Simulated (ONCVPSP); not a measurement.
# Building the ONCV potential for aluminium (PBE, scalar-relativistic).

Input for ONCVPSP 4.0.1:

```
# ATOM AND REFERENCE CONFIGURATION
# atsym  z   nc   nv     iexc    psfile
  Al 13.00    1    4        4      upf
#
#   n    l    f
    1    0    2.00
    2    0    2.00
    2    1    6.00
    3    0    2.00
    3    1    1.00
#
# PSEUDOPOTENTIAL AND OPTIMIZATION
# lmax
    2
#
#   l,   rc,      ep,       ncon, nbas, qcut
    0    0.90    0.00    3    6   16.30
    1    1.30    0.00    3    7   10.30
    2    0.90    0.15    4    8    9.90
#
# LOCAL POTENTIAL
# lloc, lpopt,  rc(5),   dvloc0
    2    5    0.90    0.00
#
# VANDERBILT-KLEINMAN-BYLANDER PROJECTORs
# l, nproj, debl
    0    3    1.80
    1    2    2.10
    2    0    1.10
#
# MODEL CORE CHARGE
# icmod, fcfact, rcfact
    3    5.50    1.75
#
# LOG DERIVATIVE ANALYSIS
# epsh1, epsh2, depsh
   -5.00    5.00    0.04
#
# OUTPUT GRID
# rlmax, drl
    6.00    0.01
#
# TEST CONFIGURATIONS
# ncnf
    4
# nvcnf
#   n    l    f
    4
    2    0    2.00
    2    1    6.00
    3    0    2.00
    3    1    0.00
#
    4
    2    0    2.00
    2    1    6.00
    3    0    1.00
    3    1    0.00
#
    4
    2    0    2.00
    2    1    6.00
    3    0    0.00
    3    1    0.00
#
    4
    2    0    2.00
    2    1    6.00
    3    0    1.00
    3    1    1.00
#
```

Command:

```bash
oncvpsp.x < Al.dat > Al.out
```

Resulting log (shortened: citation, most of the input echo, consistency checks and plot data are left out):

```
ONCVPSP  (Optimized Norm-Conservinng Vanderbilt PSeudopotential)
scalar-relativistic version 4.0.1

#   n    l    f        energy (Ha)
    1    0    2.00    -5.5533531E+01
    2    0    2.00    -3.9749958E+00
    2    1    6.00    -2.5593353E+00
    3    0    2.00    -2.8491419E-01
    3    1    1.00    -9.9667823E-02

Reference configufation results
  iterations    25
  all-electron total energy (Ha)   -2.42684666D+02

Begin loop to  construct optimized pseudo wave functions
and semi-local pseudopoentials for all angular momenta

   Wellstate for l =  0  n =  4
     eigenvalue =   1.5151
     asymptotic potential =   2.0151
     half-point radius =  2.7813

Calculating optimized projector #   1

 for l=   0

    Fraction of norm inside rc  0.851631
    Optimizing pswf for qcut=  16.31 a_B^-1,  ecut= 133.08 Ha
    Residual kinetic energy error=  5.73D-08 Ha

    Energy error per electron        Cutoff
         Ha          eV             Ha
         0.01000     0.27211       46.41
         0.00100     0.02721       68.94
         0.00010     0.00272       85.55
         0.00001     0.00027       99.54

Calculating optimized projector #   2

 for l=   0

    Fraction of norm inside rc  0.030066
    Optimizing pswf for qcut=  16.31 a_B^-1,  ecut= 133.08 Ha
    Residual kinetic energy error=  9.90D-09 Ha

    Energy error per electron        Cutoff
         Ha          eV             Ha
         0.01000     0.27211       13.46
         0.00100     0.02721       49.84
         0.00010     0.00272       72.83
         0.00001     0.00027       89.72

Calculating optimized projector #   3

 for l=   0

    Fraction of norm inside rc  0.034098
    Optimizing pswf for qcut=  16.31 a_B^-1,  ecut= 133.08 Ha
    Residual kinetic energy error=  1.18D-08 Ha

    Energy error per electron        Cutoff
         Ha          eV             Ha
         0.01000     0.27211       15.90
         0.00100     0.02721       56.21
         0.00010     0.00272       77.81
         0.00001     0.00027       94.44

Calculating optimized projector #   1

 for l=   1

    Fraction of norm inside rc  0.966983
    Optimizing pswf for qcut=  10.30 a_B^-1,  ecut=  53.01 Ha
    Residual kinetic energy error=  1.24D-05 Ha

    Energy error per electron        Cutoff
         Ha          eV             Ha
         0.01000     0.27211       36.55
         0.00100     0.02721       42.86
         0.00010     0.00272       48.12
         0.00001     0.00027       56.05

Calculating optimized projector #   2

 for l=   1

    Fraction of norm inside rc  0.031474
    Optimizing pswf for qcut=  10.30 a_B^-1,  ecut=  53.01 Ha
    Residual kinetic energy error=  6.22D-06 Ha

    Energy error per electron        Cutoff
         Ha          eV             Ha
         0.01000     0.27211       28.13
         0.00100     0.02721       38.10
         0.00010     0.00272       45.62
         0.00001     0.00027       51.90

   Wellstate for l =  2  n =  3
     eigenvalue =   0.1500
     asymptotic potential =   0.6500
     half-point radius =  8.6110

Calculating optimized projector #   1

 for l=   2

    Fraction of norm inside rc  0.002145
    Optimizing pswf for qcut=   9.90 a_B^-1,  ecut=  49.01 Ha
    Residual kinetic energy error=  6.86D-06 Ha

    Energy error per electron        Cutoff
         Ha          eV             Ha
         0.01000     0.27211        3.53
         0.00100     0.02721       13.50
         0.00010     0.00272       30.46
         0.00001     0.00027       46.58

Construct Vanderbilt / Kleinmman-Bylander projectors

B matrix Hermiticity error, ll=   0
   1   2    3.0705E-04
   1   3   -5.1907E-04
   2   3    4.7765E-05

  Orthonormal projector coefficients  9.8922E+00  4.1256E+00 -1.4657E+00

B matrix Hermiticity error, ll=   1
   1   2    1.2242E-04

  Orthonormal projector coefficients -5.3794E+00 -2.5918E+00

Model core correction analysis
  based on d2Exc/dn_idn_j

d2excae - all-electron derivatives

   -7.671914D-02   -6.884869D-02   -3.790257D-03   -1.607644D-03
   -6.884998D-02   -7.337476D-02   -4.118777D-03   -2.123495D-03
   -3.789660D-03   -4.118273D-03   -3.680580D-02   -2.766072D-02
   -1.607649D-03   -2.123536D-03   -2.765875D-02   -2.849600D-02

d2excps - pseudofunction derivatives with no core correction

   -8.083469D-02   -6.769980D-02   -4.487651D-03   -1.934103D-03
   -6.770085D-02   -6.789926D-02   -3.741532D-03   -1.886250D-03
   -4.487942D-03   -3.740999D-03   -3.671892D-02   -2.761859D-02
   -1.934202D-03   -1.886291D-03   -2.761664D-02   -2.847297D-02

rms 2nd derivative error    1.788073E-03

rmatch, rhocmatch    0.2277   52.8069

Teter function model core charge with specified parameters

d2excps - pseudofunction derivatives with core correction

   -6.835533D-02   -6.522618D-02   -3.602570D-03   -1.805733D-03
   -6.522577D-02   -6.758052D-02   -3.537841D-03   -1.846204D-03
   -3.601948D-03   -3.537297D-03   -3.665755D-02   -2.760921D-02
   -1.805752D-03   -1.846251D-03   -2.760726D-02   -2.847064D-02

rms 2nd derivative error    2.859083E-03

Pseudoatom total energy  -77.013314

Diagnostic tests using Vanderbilt-Kleinman-Bylander pseudopotentials
  1 or more projectors used as specified by nproj input data

   l    rcore       rmatch      e in        delta e   norm test  slope test

   0   0.9012188   0.9285817  -3.9749958  -0.0000085   1.0001480   1.0001591
   0   0.9012188   0.9285817  -0.2849142   0.0000097   1.0000813   1.0000692
   0   0.9012188   0.9285817   1.5150858   0.0000949   1.0004130   1.0004130

   1   1.3058853   1.3455348  -2.5593353  -0.0000252   1.0000942   1.0000851
   1   1.3058853   1.3455348  -0.0996678   0.0000002   0.9999932   1.0000379

   2   0.9012188   0.9285817   0.1500000   0.0000373   1.0000019   1.0000019

 Testing for bound ghosts
   n   l    E NL Schr. Eq   E Basis Diag.   E Cutoff

   1   0       -3.975004       -3.974707    232.36
   2   0       -0.284905        0.278371    232.36

   2   1       -2.559360       -2.555530    131.32
   3   1       -0.099668        0.090494    131.32

 Testing for highly-localized positive-energy ghosts
       l    <radius>/rc     E Basis Diag.   E Cutoff

Test configuration 0

   n   l     f        eae           eps        diff
   1   0  2.0000  -55.53353116
   2   0  2.0000   -3.97499583   -3.97500435   -8.52D-06
   2   1  6.0000   -2.55933530   -2.55936049   -2.52D-05
   3   0  2.0000   -0.28491419   -0.28490452    9.67D-06
   3   1  1.0000   -0.09966782   -0.09966767    1.58D-07

    Total energies and differences
      AE_ref= -2.42684666D+02  AE_tst= -2.42684666D+02  dif=  0.00D+00
      PS_ref= -7.70133143D+01  PS_tst= -7.70133143D+01  dif=  1.28D-13
      PSP excitation error= -1.28D-13

Test configuration 1

   n   l     f        eae           eps        diff
   1   0  2.0000  -55.84548693
   2   0  2.0000   -4.28139008   -4.28084636    5.44D-04
   2   1  6.0000   -2.86614977   -2.86489941    1.25D-03
   3   0  2.0000   -0.54427607   -0.54424506    3.10D-05

    Total energies and differences
      AE_ref= -2.42684666D+02  AE_tst= -2.42472946D+02  dif=  2.12D-01
      PS_ref= -7.70133143D+01  PS_tst= -7.68015986D+01  dif=  2.12D-01
      PSP excitation error=  5.07D-06

Test configuration 2

   n   l     f        eae           eps        diff
   1   0  2.0000  -56.31071886
   2   0  2.0000   -4.73212529   -4.73330648   -1.18D-03
   2   1  6.0000   -3.31704612   -3.31516622    1.88D-03
   3   0  1.0000   -0.87271849   -0.87290591   -1.87D-04

    Total energies and differences
      AE_ref= -2.42684666D+02  AE_tst= -2.41766424D+02  dif=  9.18D-01
      PS_ref= -7.70133143D+01  PS_tst= -7.60950050D+01  dif=  9.18D-01
      PSP excitation error= -6.74D-05

Test configuration 3

psatom: WARNING lschvkbb convergence error n,l,iter=   3   1   4
ea(ii),et,emin,emax -1.077080E-01 -1.184788E-01 -1.184788E-01 -1.184788E-01
run_config: WARNING for fully non-local PS atom, stg. 1
 WARNING no output for configuration 4

Test configuration 4

   n   l     f        eae           eps        diff
   1   0  2.0000  -55.91090704
   2   0  2.0000   -4.34522831   -4.34665780   -1.43D-03
   2   1  6.0000   -2.92947380   -2.92963096   -1.57D-04
   3   0  1.0000   -0.57368309   -0.57378954   -1.06D-04
   3   1  1.0000   -0.35827838   -0.35829648   -1.81D-05

    Total energies and differences
      AE_ref= -2.42684666D+02  AE_tst= -2.42259432D+02  dif=  4.25D-01
      PS_ref= -7.70133143D+01  PS_tst= -7.65880337D+01  dif=  4.25D-01
      PSP excitation error= -4.67D-05
```

The run took about 2.3 s on one core of a shared server CPU.
